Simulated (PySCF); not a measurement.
Finite-field polarisability of Li⁻ (lithium, charge -1)

[He] 2s2, closed-shell 1S. Calculation: PySCF 2.14, in aug-cc-pVTZ-DK (5s4p3d2f, 46 functions); the spin-free X2C one-electron Hamiltonian (Gaussian nucleus). Frozen: 1s2. Energy changes in a uniform field (μhartree):

```csv
axis,F (au),HF,MP2,CCSD,CCSD(T)
x,0.00045,-100.439,-92.080,-77.477,-77.477
x,0.0009,-400.889,-367.806,-310.827,-310.827
```

Q: Derive α along x at CCSD(T) from the two fields.

A: With ΔE = −αF²/2 − γF⁴/24, α = −(16 ΔE(F) − ΔE(2F))/(6F²) = 764.5 bohr³.

Q: And the mean polarisability at each level?

A: HF 992.7, MP2 909.9, CCSD 764.5, CCSD(T) 764.5 bohr³.

The polarisability of an anion needs two sets of diffuse s and p functions; this basis lacks them, so these values show the method and not the converged property.
